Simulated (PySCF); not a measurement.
**Magnetisability and related constants of `InChI=1S/C3H10NPSi/c1-5(4)2-3(5)6/h3-4H,2H2,1,6H3/t3-,5-/m1/s1`**

Method used: PySCF 2.14.0, GIAO PBE0/pcSseg-1 magnetisability, rotational g tensor and spin-rotation constants, non-relativistic, gas phase. Geometry: GFN2-xTB.

Input:
```
{"job": {"kind": "mag", "xc": "PBE0", "basis": "pcSseg-1", "isotopologues": 2}, "charge": 0, "multiplicity": 1}
C     -1.525006     0.127912     1.124768
P     -0.941499     0.225058    -0.622021
N     -1.844571    -0.123196    -1.846052
C      0.541504     1.283278    -0.675108
C      0.784553    -0.259759    -0.752773
Si     1.796261    -1.097081     0.595790
H     -1.938875    -0.867605     1.282196
H     -2.317701     0.862988     1.267306
H     -0.716698     0.313739     1.823601
H     -2.696962     0.418797    -1.903883
H      0.911638     1.780637     0.210917
H      0.736778     1.836118    -1.585820
H      1.010354    -0.597145    -1.760256
H      3.194676    -1.104662     0.165836
H      1.695967    -0.334900     1.846211
H      1.301984    -2.455237     0.817875
```
Coordinates are in Å.

Command: `OMP_NUM_THREADS=1 python excited_run.py task.json out`

Problem. Show the output.

Solution. Atoms count from 0.
```
coarse grid: 13768 points
cycle   1  E = -805.2370977429  dE =  6.987e-01  |g| = 6.210e-01  |ddm| = 3.660e+00
cycle   2  E = -805.0793593377  dE =  1.577e-01  |g| = 1.015e+00  |ddm| = 2.161e+00
cycle   3  E = -805.3189338965  dE = -2.396e-01  |g| = 1.812e-01  |ddm| = 1.640e+00
cycle   4  E = -805.3269451745  dE = -8.011e-03  |g| = 3.869e-02  |ddm| = 2.199e-01
cycle   5  E = -805.3272757495  dE = -3.306e-04  |g| = 1.474e-02  |ddm| = 4.771e-02
cycle   6  E = -805.3273300558  dE = -5.431e-05  |g| = 3.526e-03  |ddm| = 1.844e-02
cycle   7  E = -805.3273332510  dE = -3.195e-06  |g| = 2.989e-04  |ddm| = 3.987e-03
final grid: 122192 points
cycle   8  E = -805.3619674756  dE = -2.569e-05  |g| = 8.644e-03  |ddm| = 2.557e-02
cycle   9  E = -805.3619581473  dE =  9.328e-06  |g| = 1.082e-02  |ddm| = 1.697e-02
cycle  10  E = -805.3619850277  dE = -2.688e-05  |g| = 1.206e-03  |ddm| = 1.044e-02
cycle  11  E = -805.3619853610  dE = -3.332e-07  |g| = 3.007e-04  |ddm| = 1.577e-03
cycle  12  E = -805.3619853784  dE = -1.741e-08  |g| = 1.226e-04  |ddm| = 4.356e-04
cycle  13  E = -805.3619853821  dE = -3.779e-09  |g| = 2.523e-05  |ddm| = 1.561e-04
cycle  14  E = -805.3619853823  dE = -1.523e-10  |g| = 2.736e-06  |ddm| = 3.022e-05
converged SCF energy = -805.3619853823

Magnetisability tensor (1e-30 J/T^2)
    -1305.48      -20.81      -79.83
      -20.81    -1301.96        3.62
      -79.83        3.62    -1466.61
isotropic -1358.01   principal values   -1499.57  -1312.51  -1261.97
isotropic susceptibility -81.782 1e-6 cm^3/mol

Inertial axes            a          b          c
rot. const./GHz      3.8118     1.5150     1.3581
chi total           -82.389    -82.771    -80.184
chi diamagnetic    -453.757   -906.186  -1007.119
chi paramagnetic    371.368    823.415    926.935
quadrupole/D A       -0.341      3.079     -2.738
g nuclear            0.6401     0.5750     0.5820
g electronic        -0.6650    -0.5861    -0.5914
g total             -0.0249    -0.0111    -0.0094

Spin-rotation constants (kHz, H = +C I.J)
atom  isotope        aa         bb         cc
  1    31P        4.718      1.828      2.098
  2    14N        0.316     -0.006      0.060
  6     1H       -0.452     -0.104     -0.012
  7     1H       -0.100     -0.135     -0.114
  8     1H       -0.099     -0.157     -0.123
  9     1H        0.092     -0.197     -0.165
 10     1H       -0.351     -0.139     -0.047
 11     1H       -0.401      0.012     -0.136
 12     1H       -0.398     -0.025     -0.123
 13     1H       -0.084     -0.044     -0.123
 14     1H       -0.355     -0.053     -0.041
 15     1H       -0.358     -0.100      0.025
  0    13C*       0.556      0.191      0.214
  3    13C*       0.479      0.204      0.249
  4    13C*       0.528      0.126      0.169
  5   29Si*      -2.002     -0.859     -0.761
* in the singly substituted isotopologue

Isotopologues: g along a, b, c
2H    at 6,7,8,9,10,11,    -0.0204    -0.0096    -0.0081
13C   at 0                 -0.0247    -0.0109    -0.0094
```

It took 44 s wall time on 1 thread of an Arm Neoverse N1, shared host, peak memory 0.75 GiB.
